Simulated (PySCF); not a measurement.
Cost against size for one kind of job: delta-SCF UKS SCAN, pcX-2 on the ionised atom, pcseg-1 elsewhere, spin-free X2C in PySCF. Hardware: an Arm Neoverse V1 with one thread (shared host). The host was shared with other jobs, so the times are rough.

```json
{"species (SMILES)": "[H][Ga]([H])[C]#N", "atoms": "5", "electrons": "46", "basis functions": "96", "SCF cycles": "35", "core holes": "2", "wall time": "?"}
{"species (SMILES)": "CC(C)=CF", "atoms": "12", "electrons": "40", "basis functions": "136", "SCF cycles": "87", "core holes": "5", "wall time": "36 s"}
{"species (SMILES)": "CCn1cccn1", "atoms": "15", "electrons": "52", "basis functions": "169", "SCF cycles": "135", "core holes": "7", "wall time": "64 s"}
{"species (SMILES)": "CCc1ccccc1", "atoms": "18", "electrons": "58", "basis functions": "193", "SCF cycles": "135", "core holes": "6", "wall time": "?"}
{"species (SMILES)": "COC(=O)P(C)CSC", "atoms": "20", "electrons": "88", "basis functions": "231", "SCF cycles": "216", "core holes": "11", "wall time": "3.8 min"}
```

**Question.** Estimate the withheld figures.

**Answer.** `[H][Ga]([H])[C]#N`: 3.8 s; `CCc1ccccc1`: 95 s.

**Question.** With all rows, how does the wall time grow with the number of basis functions N?

**Answer.** A straight line through log(time) against log(N) has slope 4.5 between N = 96 and 231, and the rows scatter about it by a factor of about 1.4 (standard error of the fit). This is a fit to these rows, whose iteration counts differ, not the method's formal scaling.

**Question.** Which species took longest, and how many times the shortest run?

**Answer.** `COC(=O)P(C)CSC`, at 3.8 min: about 60 times the shortest (3.8 s).
